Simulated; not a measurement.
Reaction (ligand exchange at the Sn–C bond): `[CH3][SnH2][CH3]` + `C=N` → `C=[N][SnH2][CH3]` + CH₄

Gas-phase electronic energies from the program, PBE0-D4/def2-TZVP geometries. CCSD(T)/CBS is the MP2 limit (def2-TZVPP, def2-QZVPP) plus CCSD(T) − MP2 in def2-TZVPP, frozen cores. This one scheme is used for every species. DFT in def2-TZVPP. Elements past krypton have def2 core potentials. For Sn outer-core shells are correlated without core-valence functions, which leaves a few kJ/mol of doubt a bond. Each species was taken in one conformer, which may not be the lowest.

`[CH3][SnH2][CH3]`:

```xyz
11

C     1.615    0.528    0.590
Sn   -0.474    0.669    0.135
C    -1.159   -1.172   -0.720
H     1.973    1.461    1.025
H     2.182    0.323   -0.319
H     1.787   -0.280    1.302
H    -0.736    1.951   -0.973
H    -1.354    1.003    1.567
H    -0.607   -1.387   -1.635
H    -1.006   -1.990   -0.015
H    -2.221   -1.107   -0.958
```

`C=N`:

```xyz
5

C     0.211   -0.324    0.052
N    -0.432    0.673    0.477
H     0.360   -0.569   -1.007
H     0.660   -1.009    0.774
H    -0.798    1.229   -0.296
```

`C=[N][SnH2][CH3]`:

Z-matrix (Å, degrees):
```
Sn
N 1 2.059
C 1 2.131 2 106.3
H 1 1.720 2 107.7 3 121.0
H 1 1.708 2 106.7 3 -119.6
C 2 1.257 1 119.5 3 -122.1
H 3 1.090 1 109.7 2 63.8
H 3 1.090 1 109.2 2 -55.7
H 3 1.090 1 110.5 2 -175.8
H 6 1.104 2 125.7 1 -0.7
H 6 1.100 2 119.7 1 179.3
```

CH₄:

Z-matrix (Å, degrees):
```
C
H 1 1.090
H 1 1.090 2 109.5
H 1 1.090 2 109.5 3 -120.0
H 1 1.090 2 109.5 3 120.0
```

```
             level  ΔE (kcal/mol)
            PBE-D4           -5.0
            B2PLYP           -5.3
SCS-MP2/def2-TZVPP           -4.8
CCSD(T)/def2-TZVPP           -4.0
```

**Question.** What does CCSD(T)/CBS give? (Estimate.)

**Answer.** The calculation gave: -4.2 kcal/mol. The listed levels differ from it by -0.8, -1.1, -0.6, 0.2 kcal/mol.

Largest T1 diagnostic among the species: 0.013.

From PBE to PBE0 (25 % exact exchange), in def2-TZVPP and without D4, ΔE moves by +0.8 kcal/mol.

CCSD(T)/CBS has its own doubt, a few kJ/mol and more with outer-core shells, so smaller differences from it don't rank the levels.

Wall-clock times of runs on species here (5 to 11 atoms): PBE0-D4/def2-TZVPP single point (4 runs), 0.25 to 2.4 s each on 2 to 4 threads; PBE-D4/def2-TZVPP single point (4 runs), 0.3 to 2 s each on 2 to 4 threads; PBE0-D4/def2-TZVP relaxation (4 runs), 0.85 to 22 s each on 2 to 4 threads; MP2/def2-QZVPP single point (2 runs), 7.5 to 18 s each on 4 threads; CCSD(T)/def2-QZVPP single point (2 runs), 4.8 to 21 s each on 2 threads; CCSD(T)/def2-TZVPP single point (4 runs), 0.55 s to 2.7 min each on 2 to 4 threads. They ran on Arm Neoverse V2 or Intel Xeon 6975P-C (where recorded). Some hosts were shared, so the times are rough. The program was a development build.
